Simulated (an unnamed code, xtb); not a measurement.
Two structures of CH8B2Sn

Structure X is a singlet given by its coordinates and structure Y is a singlet given by its coordinates. Both are isolated molecules in the gas phase, relaxed with PBE-D3(BJ)/def2-SVP.

X (Å):

```xyz
12

C    -2.2738    1.9692    1.2526
B     0.6379   -2.3981    0.1821
B    -2.1931    0.4221    1.0766
Sn   -0.6614   -0.6480   -0.2096
H    -0.5976   -2.7862    0.2243
H     1.1477   -2.3915    1.2854
H     1.2045   -2.8198   -0.8065
H    -1.4427   -0.6519   -1.7927
H    -2.9425   -0.2895    1.7279
H    -3.3208    2.3285    1.3455
H    -1.7211    2.6023    0.5324
H    -1.8275    2.1525    2.2628
```

Close contacts (Å): C1–B3 1.56, B2–Sn4 2.21, B3–Sn4 2.27, C1–H10 1.11, C1–H11 1.11, C1–H12 1.12, B2–H5 1.30, B2–H6 1.22, B2–H7 1.22, B3–H9 1.22, Sn4–H5 2.18, Sn4–H8 1.77.

Y (Å):

```xyz
12

C    -1.8264   -0.3456   -1.9782
B    -2.2353   -0.0056   -0.5478
B     0.4458    2.3403   -3.6006
Sn    0.0225    0.9431   -1.9177
H    -2.8838    1.0015   -0.3107
H    -1.8447   -0.6844    0.3875
H    -1.4247   -1.3517   -2.2149
H    -2.3611    0.0925   -2.8439
H     0.2340    1.3659   -0.2232
H     0.1057    1.8765   -4.6695
H    -0.5295    2.8353   -2.9298
H     1.4896    2.9352   -3.4229
```

Close contacts (Å): C1–B2 1.53, C1–Sn4 2.25, B2–Sn4 2.81, B3–Sn4 2.23, C1–H7 1.11, C1–H8 1.11, B2–H5 1.22, B2–H6 1.22, B3–H10 1.21, B3–H11 1.28, B3–H12 1.21, Sn4–H9 1.76, Sn4–H11 2.22.

**Question.** Which of the two would you expect CCSD(T)/def2-SVP + ΔMP2/def2-TZVPP electronic energies to favour?

**Answer.** Structure Y; the calculation gives E(Y) − E(X) = −24.9 kJ/mol.

How the difference moves with the method:

```
                             level             geometry  E(Y) − E(X) (kJ/mol)  departure from the last row (kJ/mol)  job, with rough time for the two
               PBE-D3(BJ)/def2-SVP  PBE-D3(BJ)/def2-SVP                   −12.2                                 +12.8             optimisation, 1.8 min
                       HF/def2-SVP  PBE-D3(BJ)/def2-SVP                    −3.0                                 +21.9           part of the CCSD(T) run
                      MP2/def2-SVP  PBE-D3(BJ)/def2-SVP                   −19.9                                  +5.0           part of the CCSD(T) run
                  CCSD(T)/def2-SVP  PBE-D3(BJ)/def2-SVP                   −14.7                                 +10.3                      single point
CCSD(T)/def2-SVP + ΔMP2/def2-TZVPP  PBE-D3(BJ)/def2-SVP                   −24.9                                                      single point, 39 s
```

None of the levels shown reverses the order. The largest departure from CCSD(T)/def2-SVP + ΔMP2/def2-TZVPP is that of HF/def2-SVP, 21.9 kJ/mol. Levels run at GFN2-xTB geometries aren't shown. The last row adds to CCSD(T) the change of the MP2 difference between the two basis sets, here −10.3 kJ/mol.

With harmonic frequencies from PBE-D3(BJ)/def2-SVP (ideal gas, rigid rotor, one conformer each, 298.15 K, 1 atm): on the last row, ΔE + ΔZPE = −26.7 kJ/mol. A mode under 50 cm⁻¹ makes harmonic enthalpies and free energies unreliable, so none is given.

The correlated steps freeze 7 core orbitals; the filled d shell of Sn is correlated, in a basis made for valence electrons. Atoms past krypton carry core potentials in the def2 sets and no spin–orbit term is included. Codes used: unnamed code; the last row on 2 threads of Arm Neoverse V1 on a shared host.
